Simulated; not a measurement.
All-electron atom: Es2+ in [Rn] 5f11. All-electron calculation, scalar-relativistic Kohn-Sham, BLYP, spin-unpolarised, spherical densities, point nucleus. Program: a radial shooting solver on a logarithmic mesh with Libxc functionals.

Radial electron density D(r) = 4 pi r^2 rho(r):

```
   r/bohr * D(r) (the largest magnitude, 198, reaches the edge; | marks zero)
 0.002554 |                        *
 0.003406 |                              *
  0.00458 |                                    *
 0.006158 |                                       *
 0.008213 |                                       *
  0.01104 |                                     *
  0.01485 |                                  *
   0.0198 |                                     *
  0.02662 |                                              *
  0.03579 |                                                      *
  0.04774 |                                                  *
  0.06418 |                                           *
  0.08629 |                                                *
   0.1151 |                                                    *
   0.1547 |                                      *
    0.208 |                                   *
   0.2775 |                                      *
    0.373 |                       *
   0.5015 |             *
   0.6689 |            *
   0.8994 |        *
    1.209 |    *
    1.613 |  *
    2.168 |*
    2.915 *
    3.888 *
    5.227 *
```

D(r) has 4 maxima, at r = 0.00728, 0.0379, 0.107, 0.260 bohr, and minima at 0.0153, 0.0668, 0.187 bohr, inside which lie 1.82, 10.69, 30.31 electrons.

Run time: the run behind this took 0.2 s (wall time) on one thread (processor not recorded).
